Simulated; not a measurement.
Calculated with an electronic-structure code (gas phase, PBE0-D4/def2-TZVP geometries, no zero-point term in ΔE). CCSD(T)/CBS adds triple-zeta CCSD(T) − MP2 to the extrapolated MP2 energy (def2 sets, frozen cores). This one scheme is used for every species. Double bonds are as drawn, so ΔE can hold a change between cis and trans. DFT in def2-TZVPP. One conformer a species, not always the lowest.

Consider the substitution at a C–N bond: `N/C=N/[SiH3]` + `C=N` → `C=N/C=N/[SiH3]` + NH₃.

`N/C=N/[SiH3]`:

```xyz
10

N    -0.799    0.180   -1.962
C    -0.340    0.349   -0.704
N     0.113   -0.600    0.005
Si    0.702   -0.418    1.606
H    -1.146    0.951   -2.499
H    -0.782   -0.740   -2.368
H    -0.405    1.397   -0.372
H     0.626    1.003    2.077
H     2.120   -0.858    1.678
H    -0.090   -1.263    2.539
```

`C=N`:

Z-matrix (Å, degrees):
```
C
N 1 1.261
H 1 1.096 2 124.9
H 1 1.092 2 118.8 3 -180.0
H 2 1.021 1 111.0 3 -0.0
```

`C=N/C=N/[SiH3]`:

Z-matrix (Å, degrees):
```
Si
N 1 1.734
H 1 1.495 2 112.3
H 1 1.485 2 108.2 3 -120.6
H 1 1.484 2 108.9 3 121.0
C 2 1.261 1 123.9 3 -2.1
N 6 1.392 2 123.3 1 -175.4
H 6 1.100 2 124.7 1 0.4
C 7 1.260 6 119.3 2 -53.9
H 9 1.095 7 122.6 6 -3.2
H 9 1.089 7 119.2 6 176.7
```

NH₃:

Cartesian coordinates in Å:
```
N 0.266 -0.087 0.035
H -0.100 -0.355 -0.870
H -0.355 -0.478 0.734
H 0.190 0.920 0.101
```

| level | ΔE (kcal/mol) |
| --- | --- |
| ωB97M-V | 5.9 |
| PBE | 6.4 |

Q: What does CCSD(T)/CBS give? (Best estimate.)

A: Computed: +4.4 kcal/mol. The listed levels differ from it by 1.5, 2.0 kcal/mol.

Largest T1 diagnostic among the species: 0.015.

The D4 term adds −0.8 kcal/mol with B3LYP and −0.4 kcal/mol with PBE0; it sums over pairs of atoms, weighted by their polarisabilities, and B3LYP, whose exchange is more repulsive, gets the larger term. In def2-TZVPP, CCSD(T) changes the Hartree–Fock value by −2.3 kcal/mol (the triples alone add −0.5 kcal/mol) and MP2 changes it by −2.2 kcal/mol.

B3LYP here is the variant with VWN-RPA as its local correlation; programs differ in this.

CCSD(T)/CBS has its own doubt, a few kJ/mol and more with outer-core shells, so smaller differences from it don't rank the levels.

Wall-clock times of runs on species here (4 to 11 atoms): PBE0-D4/def2-TZVPP single point (4 runs), 0.46 to 2.6 s each on 2 to 4 threads; B97M-V/def2-TZVPP single point (3 runs), 1.2 to 4.2 s each on 2 threads; wB97M-V/def2-TZVPP single point (4 runs), 1.9 to 11 s each on 2 to 4 threads; PBE0-D4/def2-TZVP vibrational analysis (3 runs), 7.5 to 74 s each on 2 threads; PBE0-D4/def2-TZVP relaxation (4 runs), 2.4 to 39 s each on 2 to 4 threads; CCSD(T)/def2-TZVPP single point (4 runs), 1.6 s to 2.2 min each on 2 to 4 threads. They ran on various AMD EPYC, Arm Neoverse and Intel Xeon processors (where recorded). Some hosts were shared, and the program was a development build.
